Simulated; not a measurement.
The actinium ion Ac+, configuration [Rn] 7s2 (the NIST ground configuration).

Calculated with a radial shooting solver on a logarithmic mesh with Libxc functionals: Dirac Kohn-Sham, relativistic LDA (MacDonald-Vosko exchange, VWN5 correlation), spin-unpolarised, spherical densities, finite nucleus; Fermi nuclear charge, rms radius 5.6697 fm.

Energy parts (eV):
part                       energy
total                  -699347.23
kinetic                 837331.59
electron-nucleus      -1788946.10
Hartree                 262513.74
exchange-correlation    -10246.46

Orbitals (lengths in bohr, moments of r in powers of bohr; <r^-3> diverges for s and p1/2; r(90%) holds 90 % of the orbital's charge):
[
 {"orbital": "1s1/2", "occ.": "2", "eigenvalue (eV)": "-105945.0", "<r^2>": "0.0002903", "<r^-3>": "-", "r(90%)": "0.0266", "<1/r>": "114.9"},
 {"orbital": "2s1/2", "occ.": "2", "eigenvalue (eV)": "-19565.66", "<r^2>": "0.004295", "<r^-3>": "-", "r(90%)": "0.0942", "<1/r>": "28.87"},
 {"orbital": "2p1/2", "occ.": "2", "eigenvalue (eV)": "-18871.01", "<r^2>": "0.002977", "<r^-3>": "-", "r(90%)": "0.0818", "<1/r>": "28.83"},
 {"orbital": "2p3/2", "occ.": "4", "eigenvalue (eV)": "-15670.94", "<r^2>": "0.004144", "<r^-3>": "31010", "r(90%)": "0.0948", "<1/r>": "21.86"},
 {"orbital": "3s1/2", "occ.": "2", "eigenvalue (eV)": "-4887.151", "<r^2>": "0.02774", "<r^-3>": "-", "r(90%)": "0.229", "<1/r>": "10.55"},
 {"orbital": "3p1/2", "occ.": "2", "eigenvalue (eV)": "-4566.935", "<r^2>": "0.02497", "<r^-3>": "-", "r(90%)": "0.221", "<1/r>": "10.47"},
 {"orbital": "3p3/2", "occ.": "4", "eigenvalue (eV)": "-3835.338", "<r^2>": "0.03113", "<r^-3>": "7584", "r(90%)": "0.245", "<1/r>": "8.625"},
 {"orbital": "3d3/2", "occ.": "4", "eigenvalue (eV)": "-3314.782", "<r^2>": "0.02343", "<r^-3>": "1349", "r(90%)": "0.220", "<1/r>": "8.536"},
 {"orbital": "3d5/2", "occ.": "6", "eigenvalue (eV)": "-3162.823", "<r^2>": "0.02508", "<r^-3>": "1059", "r(90%)": "0.226", "<1/r>": "8.150"},
 {"orbital": "4s1/2", "occ.": "2", "eigenvalue (eV)": "-1218.745", "<r^2>": "0.1297", "<r^-3>": "-", "r(90%)": "0.486", "<1/r>": "4.520"},
 {"orbital": "4p1/2", "occ.": "2", "eigenvalue (eV)": "-1075.061", "<r^2>": "0.1298", "<r^-3>": "-", "r(90%)": "0.490", "<1/r>": "4.414"},
 {"orbital": "4p3/2", "occ.": "4", "eigenvalue (eV)": "-887.2641", "<r^2>": "0.1584", "<r^-3>": "1962", "r(90%)": "0.540", "<1/r>": "3.775"},
 {"orbital": "4d3/2", "occ.": "4", "eigenvalue (eV)": "-654.2797", "<r^2>": "0.1592", "<r^-3>": "324.7", "r(90%)": "0.551", "<1/r>": "3.596"},
 {"orbital": "4d5/2", "occ.": "6", "eigenvalue (eV)": "-619.2461", "<r^2>": "0.1685", "<r^-3>": "248.3", "r(90%)": "0.567", "<1/r>": "3.459"},
 {"orbital": "4f5/2", "occ.": "6", "eigenvalue (eV)": "-312.4222", "<r^2>": "0.1666", "<r^-3>": "59.78", "r(90%)": "0.587", "<1/r>": "3.180"},
 {"orbital": "4f7/2", "occ.": "8", "eigenvalue (eV)": "-303.5572", "<r^2>": "0.1714", "<r^-3>": "56.18", "r(90%)": "0.595", "<1/r>": "3.128"},
 {"orbital": "5s1/2", "occ.": "2", "eigenvalue (eV)": "-267.3536", "<r^2>": "0.5742", "<r^-3>": "-", "r(90%)": "1.01", "<1/r>": "1.979"},
 {"orbital": "5p1/2", "occ.": "2", "eigenvalue (eV)": "-212.9326", "<r^2>": "0.6305", "<r^-3>": "-", "r(90%)": "1.07", "<1/r>": "1.868"},
 {"orbital": "5p3/2", "occ.": "4", "eigenvalue (eV)": "-170.4711", "<r^2>": "0.7725", "<r^-3>": "441.3", "r(90%)": "1.18", "<1/r>": "1.633"},
 {"orbital": "5d3/2", "occ.": "4", "eigenvalue (eV)": "-90.7182", "<r^2>": "1.017", "<r^-3>": "58.30", "r(90%)": "1.38", "<1/r>": "1.403"},
 {"orbital": "5d5/2", "occ.": "6", "eigenvalue (eV)": "-84.5402", "<r^2>": "1.082", "<r^-3>": "43.94", "r(90%)": "1.43", "<1/r>": "1.353"},
 {"orbital": "6s1/2", "occ.": "2", "eigenvalue (eV)": "-47.4598", "<r^2>": "2.862", "<r^-3>": "-", "r(90%)": "2.27", "<1/r>": "0.8269"},
 {"orbital": "6p1/2", "occ.": "2", "eigenvalue (eV)": "-32.2202", "<r^2>": "3.635", "<r^-3>": "-", "r(90%)": "2.59", "<1/r>": "0.7284"},
 {"orbital": "6p3/2", "occ.": "4", "eigenvalue (eV)": "-25.3798", "<r^2>": "4.627", "<r^-3>": "69.06", "r(90%)": "2.93", "<1/r>": "0.6350"},
 {"orbital": "7s1/2", "occ.": "2", "eigenvalue (eV)": "-9.4334", "<r^2>": "17.13", "<r^-3>": "-", "r(90%)": "5.59", "<1/r>": "0.3216"},
 {"orbital": "6d3/2", "occ.": "0", "eigenvalue (eV)": "-8.7111", "<r^2>": "10.60", "<r^-3>": "4.787", "r(90%)": "4.58", "<1/r>": "0.4192"},
 {"orbital": "6d5/2", "occ.": "0", "eigenvalue (eV)": "-8.2140", "<r^2>": "11.46", "<r^-3>": "3.509", "r(90%)": "4.76", "<1/r>": "0.4018"},
 {"orbital": "7p1/2", "occ.": "0", "eigenvalue (eV)": "-6.3308", "<r^2>": "24.63", "<r^-3>": "-", "r(90%)": "6.72", "<1/r>": "0.2667"},
 {"orbital": "7p3/2", "occ.": "0", "eigenvalue (eV)": "-5.4282", "<r^2>": "30.07", "<r^-3>": "9.496", "r(90%)": "7.41", "<1/r>": "0.2405"}
]

The highest occupied level is 7s1/2 at -9.433 eV. The density falls to 0.001 e/bohr^3 at r = 5.14 bohr. Summed over all electrons, <r^2> = 87.51 bohr^2, which gives a Langevin (diamagnetic) susceptibility term of -69.3 x 10^-6 cm^3/mol. The electron density at the nucleus is 4.763e+06 e/bohr^3.

The calculation behind this needed 0.18 s of wall time on one thread (processor not recorded).
